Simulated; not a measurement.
Species: Mn18+. Configuration: [He] 2s2 2p3. Method: non-relativistic Kohn-Sham, SCAN, spin-polarised, spherical densities, point nucleus; open shells are filled with parallel spins first; meta-GGA in the generalised Kohn-Sham scheme; computed with a radial shooting solver on a logarithmic mesh with Libxc functionals.

Normalised radial functions P(r) = r R(r), r in bohr:

```
   r/bohr * 1s up, o 2p up (the largest magnitude, 3.63, reaches the edge; | marks zero, & curves that meet)
 0.002218 o       *
 0.002688 o        *
 0.003283 o          *
 0.003977 o            *
 0.004819 o               *
 0.005839 o                  *
 0.007132 o                     *
 0.008642 |o                        *
  0.01047 |o                            *
  0.01269 |o                                *
   0.0155 | o                                    *
  0.01878 | o                                         *
  0.02275 |  o                                            *
  0.02757 |   o                                               *
  0.03367 |     o                                               *
   0.0408 |       o                                              *
  0.04943 |         o                                           *
   0.0599 |             o                                   *
  0.07316 |                o                           *
  0.08864 |                    o               *
   0.1074 |                        o  *
   0.1301 |                   *       o
    0.159 |           *                  o
   0.1926 |      *                       o
   0.2334 |  *                         o
   0.2828 |*                       o
   0.3454 *                  o
   0.4185 *            o
   0.5071 *      o
   0.6144 *  o
   0.7504 *o
   0.9093 &
```

1s up: eigenvalue -7273.4 eV, 0 radial nodes, <r> = 0.0614 bohr, 90 % of the charge inside 0.109 bohr. 2p up: eigenvalue -1393.4 eV, 0 radial nodes, <r> = 0.228 bohr, 90 % of the charge inside 0.369 bohr.

Timing: the calculation behind this took 0.08 s (wall time) on one thread (processor not recorded).
